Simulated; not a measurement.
Mg, configuration [Ne] 3s2 (the NIST ground configuration). Calculated with a radial shooting solver on a logarithmic mesh with Libxc functionals: non-relativistic Kohn-Sham, LDA (Slater exchange, Perdew-Wang correlation), spin-unpolarised, spherical densities, point nucleus.

Normalised radial functions P(r) = r R(r), r in bohr:

```
   r/bohr * 1s, o 2s, + 4s (the largest magnitude, 2.48, reaches the edge; | marks zero, & curves that meet)
  0.01403                             +  o      *
  0.01901                             +  o         *
  0.02577                             +   o           *
  0.03464                             +    o              *
  0.04695                             +     o                *
  0.06363                             +     o                   *
  0.08624                             +     o                    *
   0.1169                             +   o                     *
   0.1571                             + o                   *
    0.213                           o +               *
   0.2886                      o      +        *
   0.3911                  o         +|   *
   0.5259                o           +|*
   0.7127                 o           &
   0.9659                    o        &
    1.309                        o    *+
    1.774                           o *+
    2.385                             &+
    3.233                             &+
    4.381                            +&
    5.938                           + &
    7.983                          +  &
    10.82                          +  &
    14.66                           + &
    19.87                           + &
    26.93                            +&
    36.21                            +&
    49.07                             &
```

1s: eigenvalue -1251.0 eV, 0 radial nodes, <r> = 0.131 bohr, 90 % of the charge inside 0.235 bohr. 2s: eigenvalue -79.007 eV, 1 radial node at r = 0.180 bohr, <r> = 0.703 bohr, 90 % of the charge inside 1.12 bohr. 4s (empty): eigenvalue -0.054 eV, 3 radial nodes at r = 0.177, 0.894, 3.91 bohr, <r> = 15.0 bohr, 90 % of the charge inside 25.8 bohr.

The run behind this needed 0.07 s of wall time on one thread (processor not recorded).
